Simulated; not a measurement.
Two isomers of C3H11MoN3O: A = `C[N]=[Mo]([NH2])(=[N]C)[O]C`, B = `C[O][Mo](=[NH])(=[NH])[N](C)C`.

Gas-phase electronic energies from the program, PBE0-D4/def2-TZVP geometries. CBS: MP2 limit from def2 TZ/QZ plus the TZ coupled-cluster correction, frozen cores. DFT in def2-TZVPP. def2 core potentials past Kr. For Mo outer-core shells are correlated without core-valence functions, which leaves a few kJ/mol of doubt a bond. One conformer a species, not always the lowest.

Which is lower in electronic energy at CCSD(T)/CBS, and by how much? (Estimate.)

Computed: A, by 8.8 kcal/mol.

Give E(B) − E(A) in kcal/mol with PBE0-D4, CCSD(T)/def2-TZVPP, CCSD/def2-TZVPP, HF/def2-TZVPP, LDA (SPW92), B2PLYP, ωB97M-V. (An estimate is asked.)

The calculation gave: PBE0-D4 10.0, CCSD(T)/def2-TZVPP 8.6, CCSD/def2-TZVPP 9.3, HF/def2-TZVPP 11.7, LDA (SPW92) 8.8, B2PLYP 11.1, ωB97M-V 8.2. None reverses the order clearly.

Largest T1 diagnostic: 0.020.

Leaving LDA and LC-ωPBE aside and taking each functional with its dispersion term where it has one, the values spread over 2.8 kcal/mol, from ωB97M-V to B2PLYP. LDA lies −2.0 kcal/mol from PBE without D4. The D4 term adds −1.6 kcal/mol with B3LYP and −0.8 kcal/mol with PBE0; it sums over pairs of atoms, weighted by their polarisabilities, and B3LYP, whose exchange is more repulsive, gets the larger term.

B3LYP here is the variant with VWN-RPA as its local correlation; programs differ in this.

Wall-clock times of runs on species here (19 atoms): LC-wPBE/def2-TZVPP single point (2 runs), 4 to 9.5 s each; B97M-V/def2-TZVPP single point (2 runs), 4.6 to 18 s each; wB97M-V/def2-TZVPP single point (2 runs), 8 to 22 s each; PBE0-D4/def2-TZVP relaxation (2 runs), 49 s to 4.1 min each. They ran on one NVIDIA H100 GPU, with 4 threads of AMD EPYC 7R13. The hosts and some GPUs were shared with other jobs. The program was a development build.
